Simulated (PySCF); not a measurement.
PySCF input file for C4H7Cl, SMILES [C@H]1(C[C@H]1C)Cl, B3LYP/def2-TZVP. Geometry: TPSSh-D3(BJ)/def2-SVP.

```python
import numpy as np
from pyscf import gto, scf, dft, lo
from pyscf.data import radii
from pyscf.prop.polarizability import rks as pol

mol = gto.M(
    atom='''
    C     2.31317319    0.52566512   -0.05268334
    C     1.03382196   -0.26809826    0.08629742
    C     0.29082912   -0.79360616   -1.12350494
    C    -0.27968130    0.33351824   -0.31619500
    Cl   -1.72095096    0.05398724    0.68483384
    H     2.47802945    1.16906441    0.82643944
    H     2.28447859    1.17115370   -0.94497212
    H     3.18213838   -0.14476449   -0.15264303
    H     0.97994665   -0.91499993    0.96820869
    H     0.67110242   -0.55475208   -2.12175848
    H    -0.19592427   -1.76795901   -1.03834164
    H    -0.29246280    1.33960063   -0.74259296
    ''',
    basis='def2-TZVP',
    charge=0,
    spin=0,
    max_memory=1600,
    verbose=4,
)
mf = dft.RKS(mol, xc='b3lyp').density_fit(auxbasis='def2-universal-jkfit')
mf.grids.level = 3
mf.conv_tol = 1e-10
mf.max_cycle = 100
mf.kernel()
mf.analyze()

# [left out here: the lines that compute and print the populations, bond orders, multipoles, ESP charges and polarizability]
```

Program output:

```
PySCF version 2.14.0

[INPUT] verbose = 4
[INPUT] num. atoms = 12
[INPUT] num. electrons = 48
[INPUT] charge = 0
[INPUT] spin (= nelec alpha-beta = 2S) = 0
[INPUT] symmetry False subgroup None
[INPUT] Mole.unit = angstrom
[INPUT] Symbol           X                Y                Z      unit          X                Y                Z       unit  Magmom
[INPUT]  1 C      2.313173190000   0.525665120000  -0.052683340000 AA    4.371263807787   0.993363110037  -0.099557083927 Bohr   0.0
[INPUT]  2 C      1.033821960000  -0.268098260000   0.086297420000 AA    1.953640365961  -0.506632285872   0.163078489057 Bohr   0.0
[INPUT]  3 C      0.290829120000  -0.793606160000  -1.123504940000 AA    0.549587385848  -1.499698293168  -2.123116636196 Bohr   0.0
[INPUT]  4 C     -0.279681300000   0.333518240000  -0.316195000000 AA   -0.528521059162   0.630258131147  -0.597521951957 Bohr   0.0
[INPUT]  5 Cl    -1.720950960000   0.053987240000   0.684833840000 AA   -3.252125988207   0.102021097821   1.294148398434 Bohr   0.0
[INPUT]  6 H      2.478029450000   1.169064410000   0.826439440000 AA    4.682796989107   2.209211556876   1.561744200139 Bohr   0.0
[INPUT]  7 H      2.284478590000   1.171153700000  -0.944972120000 AA    4.317038872533   2.213159742771  -1.785738502150 Bohr   0.0
[INPUT]  8 H      3.182138380000  -0.144764490000  -0.152643030000 AA    6.013370028667  -0.273565238662  -0.288453521524 Bohr   0.0
[INPUT]  9 H      0.979946650000  -0.914999930000   0.968208690000 AA    1.851830785185  -1.729099271696   1.829649255524 Bohr   0.0
[INPUT] 10 H      0.671102420000  -0.554752080000  -2.121758480000 AA    1.268199775333  -1.048329498233  -4.009542429673 Bohr   0.0
[INPUT] 11 H     -0.195924270000  -1.767959010000  -1.038341640000 AA   -0.370243211455  -3.340958328357  -1.962181323332 Bohr   0.0
[INPUT] 12 H     -0.292462800000   1.339600630000  -0.742592960000 AA   -0.552674593623   2.531478306995  -1.403297316430 Bohr   0.0

nuclear repulsion = 215.69860269601
[...]
MO #165 energy= 3.44790245372667   occ= 0
MO #166 energy= 3.46203931927623   occ= 0
MO #167 energy= 3.51606748889047   occ= 0
MO #168 energy= 3.5827204139974    occ= 0
MO #169 energy= 3.61354123603578   occ= 0
MO #170 energy= 3.65748317736143   occ= 0
MO #171 energy= 3.70890611016808   occ= 0
MO #172 energy= 3.76962286292093   occ= 0
MO #173 energy= 3.80052007413246   occ= 0
MO #174 energy= 3.85750129425847   occ= 0
MO #175 energy= 3.95222115922245   occ= 0
MO #176 energy= 3.95763157445305   occ= 0
MO #177 energy= 3.99950879053296   occ= 0
MO #178 energy= 4.03383231770246   occ= 0
MO #179 energy= 4.05632688255304   occ= 0
MO #180 energy= 4.08336023441286   occ= 0
MO #181 energy= 4.12636378048586   occ= 0
MO #182 energy= 4.15625404138451   occ= 0
MO #183 energy= 4.21734816662584   occ= 0
MO #184 energy= 4.23470767465086   occ= 0
MO #185 energy= 4.26695212077722   occ= 0
MO #186 energy= 4.38464762054154   occ= 0
MO #187 energy= 4.39812483090091   occ= 0
MO #188 energy= 4.47763800276382   occ= 0
MO #189 energy= 4.50629056109671   occ= 0
MO #190 energy= 4.59525687116689   occ= 0
MO #191 energy= 4.64628644850116   occ= 0
MO #192 energy= 4.7021664648737    occ= 0
MO #193 energy= 4.78944183331672   occ= 0
MO #194 energy= 4.95341582808714   occ= 0
MO #195 energy= 4.9649153523271    occ= 0
MO #196 energy= 10.7341071140783   occ= 0
MO #197 energy= 10.7538394617206   occ= 0
MO #198 energy= 11.2795274070389   occ= 0
MO #199 energy= 22.2079813125735   occ= 0
MO #200 energy= 22.2845889525733   occ= 0
MO #201 energy= 22.3750330679214   occ= 0
MO #202 energy= 22.4793457898517   occ= 0
MO #203 energy= 25.4008920084208   occ= 0
 ** Mulliken pop on meta-lowdin orthogonal AOs  **
 ** Mulliken pop  **
pop of  0 C 1s            1.99988
pop of  0 C 2s            1.02703
pop of  0 C 3s            0.00234
pop of  0 C 4s            0.00067
pop of  0 C 5s            0.00001
pop of  0 C 2px           1.05439
pop of  0 C 2py           1.09488
pop of  0 C 2pz           1.12349
pop of  0 C 3px           0.00278
pop of  0 C 3py           0.00231
pop of  0 C 3pz           0.00232
pop of  0 C 4px           0.00047
pop of  0 C 4py           0.00029
pop of  0 C 4pz           0.00018
pop of  0 C 3dxy          0.00148
pop of  0 C 3dyz          0.00142
pop of  0 C 3dz^2         0.00107
pop of  0 C 3dxz          0.00024
pop of  0 C 3dx2-y2       0.00053
pop of  0 C 4dxy          0.00019
pop of  0 C 4dyz          0.00032
pop of  0 C 4dz^2         0.00011
pop of  0 C 4dxz          0.00018
pop of  0 C 4dx2-y2       0.00017
pop of  0 C 4f-3          0.00071
pop of  0 C 4f-2          0.00013
pop of  0 C 4f-1          0.00130
pop of  0 C 4f+0          0.00002
pop of  0 C 4f+1          0.00004
pop of  0 C 4f+2          0.00005
pop of  0 C 4f+3          0.00007
pop of  1 C 1s            1.99989
pop of  1 C 2s            0.96566
pop of  1 C 3s            0.00262
pop of  1 C 4s            0.00054
pop of  1 C 5s            0.00007
pop of  1 C 2px           0.95837
pop of  1 C 2py           1.08001
pop of  1 C 2pz           1.05122
pop of  1 C 3px           0.00343
pop of  1 C 3py           0.00245
pop of  1 C 3pz           0.00304
pop of  1 C 4px           0.00038
pop of  1 C 4py           0.00040
pop of  1 C 4pz           0.00026
pop of  1 C 3dxy          0.00131
pop of  1 C 3dyz          0.00125
pop of  1 C 3dz^2         0.00072
pop of  1 C 3dxz          0.00222
pop of  1 C 3dx2-y2       0.00093
pop of  1 C 4dxy          0.00032
pop of  1 C 4dyz          0.00032
pop of  1 C 4dz^2         0.00030
pop of  1 C 4dxz          0.00024
pop of  1 C 4dx2-y2       0.00031
pop of  1 C 4f-3          0.00048
pop of  1 C 4f-2          0.00006
pop of  1 C 4f-1          0.00081
pop of  1 C 4f+0          0.00015
pop of  1 C 4f+1          0.00025
pop of  1 C 4f+2          0.00054
pop of  1 C 4f+3          0.00018
pop of  2 C 1s            1.99988
pop of  2 C 2s            0.99840
pop of  2 C 3s            0.00262
pop of  2 C 4s            0.00092
pop of  2 C 5s            0.00009
pop of  2 C 2px           1.12430
pop of  2 C 2py           1.05905
pop of  2 C 2pz           1.02826
pop of  2 C 3px           0.00225
pop of  2 C 3py           0.00348
pop of  2 C 3pz           0.00423
pop of  2 C 4px           0.00043
pop of  2 C 4py           0.00036
pop of  2 C 4pz           0.00034
pop of  2 C 3dxy          0.00126
pop of  2 C 3dyz          0.00338
pop of  2 C 3dz^2         0.00086
pop of  2 C 3dxz          0.00120
pop of  2 C 3dx2-y2       0.00065
pop of  2 C 4dxy          0.00025
pop of  2 C 4dyz          0.00017
pop of  2 C 4dz^2         0.00044
pop of  2 C 4dxz          0.00029
pop of  2 C 4dx2-y2       0.00023
pop of  2 C 4f-3          0.00011
pop of  2 C 4f-2          0.00006
pop of  2 C 4f-1          0.00065
pop of  2 C 4f+0          0.00035
pop of  2 C 4f+1          0.00056
pop of  2 C 4f+2          0.00020
pop of  2 C 4f+3          0.00057
pop of  3 C 1s            1.99989
pop of  3 C 2s            0.99789
pop of  3 C 3s            0.00361
pop of  3 C 4s            0.00106
pop of  3 C 5s            0.00009
pop of  3 C 2px           0.90929
pop of  3 C 2py           1.07200
pop of  3 C 2pz           1.06627
pop of  3 C 3px           0.00406
pop of  3 C 3py           0.00348
pop of  3 C 3pz           0.00262
pop of  3 C 4px           0.00060
pop of  3 C 4py           0.00036
pop of  3 C 4pz           0.00039
pop of  3 C 3dxy          0.00336
pop of  3 C 3dyz          0.00192
pop of  3 C 3dz^2         0.00174
pop of  3 C 3dxz          0.00233
pop of  3 C 3dx2-y2       0.00127
pop of  3 C 4dxy          0.00009
pop of  3 C 4dyz          0.00027
pop of  3 C 4dz^2         0.00009
pop of  3 C 4dxz          0.00025
pop of  3 C 4dx2-y2       0.00047
pop of  3 C 4f-3          0.00055
pop of  3 C 4f-2          0.00022
pop of  3 C 4f-1          0.00014
pop of  3 C 4f+0          0.00028
pop of  3 C 4f+1          0.00035
pop of  3 C 4f+2          0.00131
pop of  3 C 4f+3          0.00027
pop of  4 Cl 1s           1.99999
pop of  4 Cl 2s           1.99969
pop of  4 Cl 3s           1.87716
pop of  4 Cl 4s           0.00289
pop of  4 Cl 5s           0.00019
pop of  4 Cl 2px          1.99990
pop of  4 Cl 2py          1.99992
pop of  4 Cl 2pz          1.99991
pop of  4 Cl 3px          1.50743
pop of  4 Cl 3py          1.95654
pop of  4 Cl 3pz          1.74533
pop of  4 Cl 4px          0.00312
pop of  4 Cl 4py          0.00235
pop of  4 Cl 4pz          0.00256
pop of  4 Cl 5px          0.00026
pop of  4 Cl 5py          0.00009
pop of  4 Cl 5pz          0.00016
pop of  4 Cl 6px          0.00008
pop of  4 Cl 6py          0.00018
pop of  4 Cl 6pz          0.00011
pop of  4 Cl 3dxy         0.00162
pop of  4 Cl 3dyz         0.00093
pop of  4 Cl 3dz^2        0.00209
pop of  4 Cl 3dxz         0.00633
pop of  4 Cl 3dx2-y2      0.00381
pop of  4 Cl 4dxy         0.00025
pop of  4 Cl 4dyz         0.00012
pop of  4 Cl 4dz^2        0.00009
pop of  4 Cl 4dxz         0.00005
pop of  4 Cl 4dx2-y2      0.00008
pop of  4 Cl 4f-3         0.00009
pop of  4 Cl 4f-2         0.00013
pop of  4 Cl 4f-1         0.00002
pop of  4 Cl 4f+0         0.00013
pop of  4 Cl 4f+1         0.00019
pop of  4 Cl 4f+2         0.00030
pop of  4 Cl 4f+3         0.00012
pop of  5 H 1s            0.87941
pop of  5 H 2s            0.00397
pop of  5 H 3s            0.00244
pop of  5 H 2px           0.00006
pop of  5 H 2py           0.00026
pop of  5 H 2pz           0.00045
pop of  6 H 1s            0.88781
pop of  6 H 2s            0.00360
pop of  6 H 3s            0.00233
pop of  6 H 2px           0.00005
pop of  6 H 2py           0.00029
pop of  6 H 2pz           0.00044
pop of  7 H 1s            0.87979
pop of  7 H 2s            0.00398
pop of  7 H 3s            0.00242
pop of  7 H 2px           0.00047
pop of  7 H 2py           0.00027
pop of  7 H 2pz           0.00003
pop of  8 H 1s            0.87190
pop of  8 H 2s            0.00488
pop of  8 H 3s            0.00276
pop of  8 H 2px           0.00019
pop of  8 H 2py           0.00033
pop of  8 H 2pz           0.00054
pop of  9 H 1s            0.87428
pop of  9 H 2s            0.00438
pop of  9 H 3s            0.00258
pop of  9 H 2px           0.00018
pop of  9 H 2py           0.00017
pop of  9 H 2pz           0.00065
pop of  10 H 1s           0.86317
pop of  10 H 2s           0.00497
pop of  10 H 3s           0.00278
pop of  10 H 2px          0.00024
pop of  10 H 2py          0.00059
pop of  10 H 2pz          0.00016
pop of  11 H 1s           0.86357
pop of  11 H 2s           0.00500
pop of  11 H 3s           0.00302
pop of  11 H 2px          0.00027
pop of  11 H 2py          0.00068
pop of  11 H 2pz          0.00024
 [note: PySCF takes these on meta-Lowdin orbitals]
 ** Mulliken atomic charges  **
charge of    0C =     -0.31905
charge of    1C =     -0.07873
charge of    2C =     -0.23585
charge of    3C =     -0.07652
charge of    4Cl =     -0.11422
charge of    5H =      0.11340
charge of    6H =      0.10547
charge of    7H =      0.11305
charge of    8H =      0.11939
charge of    9H =      0.11775
charge of   10H =      0.12808
charge of   11H =      0.12722
Dipole moment(X, Y, Z, Debye):  1.84416,  0.08066, -0.92619
Mulliken charges [-0.3418 -0.0569 -0.2267 -0.0074 -0.1569  0.1184  0.101   0.1159  0.1058
  0.1079  0.1199  0.1209] spin [0. 0. 0. 0. 0. 0. 0. 0. 0. 0. 0. 0.]
lowdin charges [-0.2841 -0.2519 -0.2175 -0.4615  0.2936  0.1251  0.1232  0.1246  0.1484
  0.1324  0.1346  0.1332] spin [0. 0. 0. 0. 0. 0. 0. 0. 0. 0. 0. 0.]
meta_lowdin charges [-0.3191 -0.0787 -0.2358 -0.0765 -0.1142  0.1134  0.1055  0.113   0.1194
  0.1178  0.1281  0.1272] spin [0. 0. 0. 0. 0. 0. 0. 0. 0. 0. 0. 0.]
IAO charges [-0.4032 -0.1159 -0.2912 -0.1253 -0.0944  0.1426  0.1336  0.1422  0.15
  0.1465  0.158   0.1571] spin [0. 0. 0. 0. 0. 0. 0. 0. 0. 0. 0. 0.]
bond order C1-C2: Mayer 0.954, Wiberg (Lowdin) 1.266
bond order C1-C3: Mayer 0.012, Wiberg (Lowdin) 0.128
bond order C2-C3: Mayer 0.932, Wiberg (Lowdin) 1.215
bond order C1-C4: Mayer 0.013, Wiberg (Lowdin) 0.133
bond order C2-C4: Mayer 0.944, Wiberg (Lowdin) 1.217
bond order C3-C4: Mayer 0.964, Wiberg (Lowdin) 1.269
bond order C2-Cl5: Mayer 0.016, Wiberg (Lowdin) 0.119
bond order C3-Cl5: Mayer 0.018, Wiberg (Lowdin) 0.121
bond order C4-Cl5: Mayer 1.051, Wiberg (Lowdin) 1.612
bond order C1-H6: Mayer 0.976, Wiberg (Lowdin) 0.902
bond order C1-H7: Mayer 0.967, Wiberg (Lowdin) 0.897
bond order C1-H8: Mayer 0.974, Wiberg (Lowdin) 0.901
bond order C2-H9: Mayer 0.959, Wiberg (Lowdin) 0.811
bond order C3-H10: Mayer 0.953, Wiberg (Lowdin) 0.868
bond order C3-H11: Mayer 0.956, Wiberg (Lowdin) 0.868
bond order C4-H12: Mayer 0.960, Wiberg (Lowdin) 0.854
dipole / D [ 1.8442  0.0807 -0.9262] traceless quadrupole (Buckingham) / D A [[-2.6627  0.6282  0.8582]
 [ 0.6282  1.7465 -1.169 ]
 [ 0.8582 -1.169   0.9163]]
ESP charges [-0.6142  0.2044 -0.4005 -0.1445 -0.1482  0.1623  0.1763  0.1643  0.0827
  0.1723  0.1676  0.1775]
Isotropic polarizability 59.2630000437
Polarizability anisotropy 17.1887099402
 [note: both in bohr^3. PySCF takes this anisotropy from the diagonal elements alone, so it depends on the axes; the off-diagonal elements (xy 1.39, xz -5.51, yz 2.02) make the rotation-invariant anisotropy larger]
```

The run converged.

Cost: roughly 90 core-seconds.
